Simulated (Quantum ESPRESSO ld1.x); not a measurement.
Input (ld1.x (Quantum ESPRESSO 7.5)):

```
 &input
    zed=90.0,
    iswitch=1,
    rel=2,
    dft='PBE',
    config='[Rn] 7s2 7d1',
    rel_dist='energy',
    verbosity='high',
    lsmall=.true.,
    prefix='ld1',
    max_out_wfc=37,
    file_charge='ld1.rho',
 /
```

Command: `OMP_NUM_THREADS=1 ld1.x < ld1.in > ld1.out`

It prints (banner and zero overlaps left out):

```
     Program LD1 v.7.5 starts

     --------------------------- All-electron run ----------------------------

     dirac relativistic calculation

     atomic number is 90.00
     dft =PBE   lsd =0 sic =0 latt =0  beta=0.20 tr2=1.0E-14
     Exchange-correlation= PBE
                           (   1   4   3   4   0   0   0)
     mesh =2139 r(mesh) =  99.90206 a.u. xmin = -8.00 dx = 0.00800
     1 Ry =  13.60569312 eV, c = 137.03599908

     n l j   nl                  e(Ry)          e(Ha)          e(eV)
     Spin orbit split results
     1 0 0.5 1S 1( 2.00)   -8072.289653131   -4036.144826565-109829.0958204
     2 0 0.5 2S 1( 2.00)   -1495.894372782    -747.947186391 -20352.6797805
     2 1 0.5 2P 1( 2.00)   -1441.078985791    -720.539492895 -19606.8784467
     2 1 1.5 2P 1( 4.00)   -1188.620155567    -594.310077783 -16172.0010764
     3 0 0.5 3S 1( 2.00)    -375.490596336    -187.745298168  -5108.8098243
     3 1 0.5 3P 1( 2.00)    -350.676724386    -175.338362193  -4771.1998974
     3 1 1.5 3P 1( 4.00)    -292.850108536    -146.425054268  -3984.4287078
     4 0 0.5 4S 1( 2.00)     -95.058091342     -47.529045671  -1293.3312197
     4 1 0.5 4P 1( 2.00)     -83.971542417     -41.985771208  -1142.4910372
     4 1 1.5 4P 1( 4.00)     -69.068469247     -34.534234624   -939.7243971
     3 2 1.5 3D 1( 4.00)    -253.392457713    -126.696228856  -3447.5800193
     3 2 2.5 3D 1( 6.00)    -241.534131045    -120.767065522  -3286.2392657
     5 0 0.5 5S 1( 2.00)     -21.616207636     -10.808103818   -294.1034876
     5 1 0.5 5P 1( 2.00)     -17.401921717      -8.700960859   -236.7652066
     5 1 1.5 5P 1( 4.00)     -13.988009860      -6.994004930   -190.3165696
     4 2 1.5 4D 1( 4.00)     -51.361916107     -25.680958053   -698.8144688
     4 2 2.5 4D 1( 6.00)     -48.607229601     -24.303614801   -661.3350495
     6 0 0.5 6S 1( 2.00)      -4.229270230      -2.114635115    -57.5421529
     5 2 1.5 5D 1( 4.00)      -7.836715301      -3.918357650   -106.6239435
     5 2 2.5 5D 1( 6.00)      -7.334304889      -3.667152444    -99.7883016
     4 3 2.5 4F 1( 6.00)     -25.385149770     -12.692574885   -345.3825576
     4 3 3.5 4F 1( 8.00)     -24.682887909     -12.341443954   -335.8277983
     6 1 0.5 6P 1( 2.00)      -3.001638304      -1.500819152    -40.8393696
     6 1 1.5 6P 1( 4.00)      -2.403925972      -1.201962986    -32.7070791
     7 0 0.5 7S 1( 2.00)      -0.926953842      -0.463476921    -12.6118495
     7 2 1.5 7D 1( 1.00)      -0.270823769      -0.135411884     -3.6847451
     7 2 2.5 7D 1( 0.00)      -0.263189919      -0.131594960     -3.5808813
     Averaged results
     1 0     1S 1( 2.00)   -8072.289653131   -4036.144826565-109829.0958204
     2 0     2S 1( 2.00)   -1495.894372782    -747.947186391 -20352.6797805
     2 1     2P 1( 6.00)   -1272.773098975    -636.386549487 -17316.9601999
     3 0     3S 1( 2.00)    -375.490596336    -187.745298168  -5108.8098243
     3 1     3P 1( 6.00)    -312.125647153    -156.062823576  -4246.6857710
     4 0     4S 1( 2.00)     -95.058091342     -47.529045671  -1293.3312197
     4 1     4P 1( 6.00)     -74.036160304     -37.018080152  -1007.3132771
     3 2     3D 1(10.00)    -246.277461712    -123.138730856  -3350.7755672
     5 0     5S 1( 2.00)     -21.616207636     -10.808103818   -294.1034876
     5 1     5P 1( 6.00)     -15.125980479      -7.562990239   -205.7994486
     4 2     4D 1(10.00)     -49.709104203     -24.854552102   -676.3268172
     6 0     6S 1( 2.00)      -4.229270230      -2.114635115    -57.5421529
     5 2     5D 1(10.00)      -7.535269053      -3.767634527   -102.5225583
     4 3     4F 1(14.00)     -24.983857278     -12.491928639   -339.9226951
     6 1     6P 1( 6.00)      -2.603163416      -1.301581708    -35.4178426
     7 0     7S 1( 2.00)      -0.926953842      -0.463476921    -12.6118495
     7 2     7D 1( 1.00)      -0.266243459      -0.133121729     -3.6224268

     final scf error:  7.6E-15 reached in  32 iterations

     Etot =  -53072.001179 Ry,  -26536.000590 Ha, -722081.361469 eV

     Ekin =   64378.570731 Ry,   32189.285365 Ha,  875915.077057 eV
     Encl = -136311.823326 Ry,  -68155.911663 Ha,-1854616.837214 eV
     Eh   =   19779.478877 Ry,    9889.739438 Ha,  269113.519727 eV
     Exc  =    -918.227460 Ry,    -459.113730 Ha,  -12493.121040 eV

     normalization and overlap integrals

     s(1S/1S) =  1.000000  <r> =   0.0141  <r2> =    0.0003  r(max) =   0.0085
     LC norm =  0.87872625 + SC norm =  0.12127375 =  1.00000000
     s(2S/2S) =  1.000000  <r> =   0.0584  <r2> =    0.0041  r(max) =   0.0500
     LC norm =  0.97155550 + SC norm =  0.02844450 =  1.00000000
     s(2P/2P) =  1.000000  <r> =   0.0475  <r2> =    0.0028  r(max) =   0.0366
     LC norm =  0.97145442 + SC norm =  0.02854558 =  1.00000000
     s(2P/2P) =  1.000000  <r> =   0.0574  <r2> =    0.0040  r(max) =   0.0447
     LC norm =  0.97566508 + SC norm =  0.02433492 =  1.00000000
     s(3S/3S) =  1.000000  <r> =   0.1520  <r2> =    0.0266  r(max) =   0.1414
     LC norm =  0.99027326 + SC norm =  0.00972674 =  1.00000000
     s(3P/3P) =  1.000000  <r> =   0.1430  <r2> =    0.0240  r(max) =   0.1316
     LC norm =  0.99032743 + SC norm =  0.00967257 =  1.00000000
     s(3P/3P) =  1.000000  <r> =   0.1610  <r2> =    0.0301  r(max) =   0.1484
     LC norm =  0.99156233 + SC norm =  0.00843767 =  1.00000000
     s(4S/4S) =  1.000000  <r> =   0.3314  <r2> =    0.1241  r(max) =   0.3148
     LC norm =  0.99650639 + SC norm =  0.00349361 =  1.00000000
     s(4P/4P) =  1.000000  <r> =   0.3303  <r2> =    0.1243  r(max) =   0.3123
     LC norm =  0.99660915 + SC norm =  0.00339085 =  1.00000000
     s(4P/4P) =  1.000000  <r> =   0.3663  <r2> =    0.1525  r(max) =   0.3465
     LC norm =  0.99708454 + SC norm =  0.00291546 =  1.00000000
     s(3D/3D) =  1.000000  <r> =   0.1390  <r2> =    0.0227  r(max) =   0.1149
     LC norm =  0.99167149 + SC norm =  0.00832851 =  1.00000000
     s(3D/3D) =  1.000000  <r> =   0.1443  <r2> =    0.0243  r(max) =   0.1186
     LC norm =  0.99198471 + SC norm =  0.00801529 =  1.00000000
     s(5S/5S) =  1.000000  <r> =   0.6979  <r2> =    0.5445  r(max) =   0.6625
     LC norm =  0.99890903 + SC norm =  0.00109097 =  1.00000000
     s(5P/5P) =  1.000000  <r> =   0.7287  <r2> =    0.5963  r(max) =   0.6840
     LC norm =  0.99900149 + SC norm =  0.00099851 =  1.00000000
     s(5P/5P) =  1.000000  <r> =   0.8077  <r2> =    0.7321  r(max) =   0.7529
     LC norm =  0.99915903 + SC norm =  0.00084097 =  1.00000000
     s(4D/4D) =  1.000000  <r> =   0.3643  <r2> =    0.1530  r(max) =   0.3329
     LC norm =  0.99729290 + SC norm =  0.00270710 =  1.00000000
     s(4D/4D) =  1.000000  <r> =   0.3753  <r2> =    0.1621  r(max) =   0.3438
     LC norm =  0.99740962 + SC norm =  0.00259038 =  1.00000000
     s(6S/6S) =  1.000000  <r> =   1.5280  <r2> =    2.6024  r(max) =   1.4165
     LC norm =  0.99972883 + SC norm =  0.00027117 =  1.00000000
     s(5D/5D) =  1.000000  <r> =   0.9133  <r2> =    0.9474  r(max) =   0.8222
     LC norm =  0.99934402 + SC norm =  0.00065598 =  1.00000000
     s(5D/5D) =  1.000000  <r> =   0.9416  <r2> =    1.0069  r(max) =   0.8421
     LC norm =  0.99937810 + SC norm =  0.00062190 =  1.00000000
     s(4F/4F) =  1.000000  <r> =   0.3676  <r2> =    0.1589  r(max) =   0.2953
     LC norm =  0.99775345 + SC norm =  0.00224655 =  1.00000000
     s(4F/4F) =  1.000000  <r> =   0.3731  <r2> =    0.1635  r(max) =   0.2977
     LC norm =  0.99780113 + SC norm =  0.00219887 =  1.00000000
     s(6P/6P) =  1.000000  <r> =   1.6979  <r2> =    3.2277  r(max) =   1.5468
     LC norm =  0.99978047 + SC norm =  0.00021953 =  1.00000000
     s(6P/6P) =  1.000000  <r> =   1.9035  <r2> =    4.0572  r(max) =   1.7163
     LC norm =  0.99982338 + SC norm =  0.00017662 =  1.00000000
     s(7S/7S) =  1.000000  <r> =   3.5407  <r2> =   13.9648  r(max) =   3.2291
     LC norm =  0.99994460 + SC norm =  0.00005540 =  1.00000000
     s(7D/7D) =  1.000000  <r> =   7.0624  <r2> =   55.6830  r(max) =   6.5286
     LC norm =  0.99998449 + SC norm =  0.00001551 =  1.00000000
     s(7D/7D) =  1.000000  <r> =   7.2274  <r2> =   58.2891  r(max) =   6.6872
     LC norm =  0.99998499 + SC norm =  0.00001501 =  1.00000000

     LC charge = 88.29359347 + SC charge =  0.70640653 = 89.00000000

     ------------------------ End of All-electron run ------------------------
```

Run on one thread of a shared host, so times are rough (Intel(R) Xeon(R) Processor @ 2.60GHz): 0.93 s of CPU time, 0.99 s wall, 32 iterations on 2139 mesh points.
